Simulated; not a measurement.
Values are calculated unless marked as measured or tabulated.
Kinetic energies: the exact non-interacting value of the Kohn-Sham orbitals and orbital-free approximations, in hartree. Species: At2+ [Hg] 6p3; Ar3+ [Ne] 3s2 3p3; Ag [Kr] 4d10 5s1; Re [Xe] 4f14 5d5 6s2. Code: a radial shooting solver on a logarithmic mesh with Libxc functionals. Model: non-relativistic Kohn-Sham, exchange-only B88, spin-polarised, spherical densities, point nucleus. Every spin shell is full or empty, so the densities are truly spherical. Functionals are evaluated on that one density, not self-consistently.

| functional | At2+ | Ar3+ | Ag | Re |
|---|---|---|---|---|
| exact | 21266.0 | 523.851 | 5197.77 | 15785.0 |
| Thomas-Fermi | 20306 | 486.63 | 4917.7 | 15035 |
| von Weizsacker | 7375.8 | 309.16 | 2203.9 | 5714.8 |
| TF + vW/9 | 21126 | 520.98 | 5162.6 | 15670 |
| APBEK | 21278 | 525.31 | 5204.5 | 15787 |
| revAPBEK | 21307 | 527.09 | 5214.1 | 15810 |
| Perdew 92 | 21127 | 521.05 | 5163.1 | 15672 |
| Thakkar | 21099 | 523.37 | 5169.4 | 15660 |
| Pearson | 21094 | 516.15 | 5149.3 | 15645 |
| LKT | 24576 | 678.57 | 6218.8 | 18355 |
| PG1 | 23845 | 648.84 | 6000.7 | 17789 |

Run times: 4 timed runs behind this took 0.17 to 0.43 s of wall time each, on one thread (processor not recorded).
